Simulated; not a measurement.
Isolated molecules relaxed with PBE0-D4/def2-TZVP; ΔE leaves out vibrations. CBS: MP2 limit from def2 TZ/QZ plus the TZ coupled-cluster correction, frozen cores. DFT in def2-TZVPP. One conformer a species, not always the lowest.

Reaction (redistribution): `OB[SiH2][AlH2]` + `BC#CN` → `BC#CBO` + `N[SiH2][AlH2]`

`OB[SiH2][AlH2]`:

Z-matrix (Å, degrees):
```
Si
B 1 2.020
Al 1 2.453 2 107.9
H 1 1.495 2 109.0 3 -117.0
H 1 1.491 2 112.6 3 122.8
O 2 1.353 1 119.4 3 -93.8
H 2 1.206 1 121.3 3 83.0
H 3 1.590 1 121.6 2 108.6
H 3 1.591 1 120.0 2 -69.4
H 6 0.962 2 113.5 1 177.9
```

`BC#CN`:

Cartesian coordinates in Å:
```
B -0.029 -1.526 1.293
C -0.008 -0.406 0.344
C 0.010 0.529 -0.448
N 0.030 1.525 -1.292
H -0.251 -2.636 0.906
H 0.175 -1.331 2.456
H -0.140 1.380 -2.273
H 0.214 2.465 -0.985
```

`BC#CBO`:

```xyz
9

B     0.520   -2.052    1.402
C     0.223   -0.817    0.622
C    -0.022    0.187   -0.029
B    -0.311    1.483   -0.759
O    -0.643    1.448   -2.069
H    -0.362   -2.622    1.969
H     1.639   -2.464    1.457
H    -0.238    2.518   -0.157
H    -0.806    2.320   -2.436
```

`N[SiH2][AlH2]`:

Cartesian coordinates in Å:
```
N -0.351 1.612 -0.295
Si 0.709 0.244 -0.269
Al -0.462 -1.674 0.726
H -1.324 1.475 -0.516
H -0.027 2.497 -0.652
H 1.912 0.621 0.530
H 1.263 -0.149 -1.610
H 0.332 -2.955 1.232
H -2.050 -1.670 0.855
```

CCSD(T)/CBS gives -135.1 kJ/mol.

Q: Another level gave -112.3 kJ/mol. Which?
A. PBE0/def2-TZVPP
B. r2SCANh-D4/def2-TZVPP
C. SCS-MP2/def2-TZVPP
D. ωB97X-V/def2-TZVPP

A: B. r2SCANh-D4 -112.3, ωB97X-V -119.2, SCS-MP2/def2-TZVPP -143.2, PBE0 -102.4 kJ/mol.

Largest T1 diagnostic among the species: 0.016.

From r2SCAN to r2SCAN0 (25 % exact exchange), in def2-TZVPP and without D4, ΔE moves by −4.1 kJ/mol. At CCSD(T), def2-SVP lies +26.8 kJ/mol from the extrapolated value and def2-TZVPP +3.7 kJ/mol.

CCSD(T)/CBS has its own doubt, a few kJ/mol and more with outer-core shells, so smaller differences from it don't rank the levels.

Wall times of runs on species here (8 to 10 atoms): CCSD(T)/def2-SVP single point (4 runs), 1.3 to 4.8 s each; PBE0-D4/def2-TZVPP single point (4 runs), 1.4 to 2.8 s each; r2SCANh-D4/def2-TZVPP single point (4 runs), 2.2 to 4.9 s each; PBE0-D4/def2-TZVP relaxation (4 runs), 14 to 31 s each; CCSD(T)/def2-TZVPP single point (4 runs), 26 to 90 s each; PBE0-D4/def2-TZVP vibrational analysis (4 runs), 57 s to 2.3 min each. They ran on 2 threads of various AMD EPYC and Arm Neoverse processors. The hosts were shared, so the times are rough. The program was a development build.
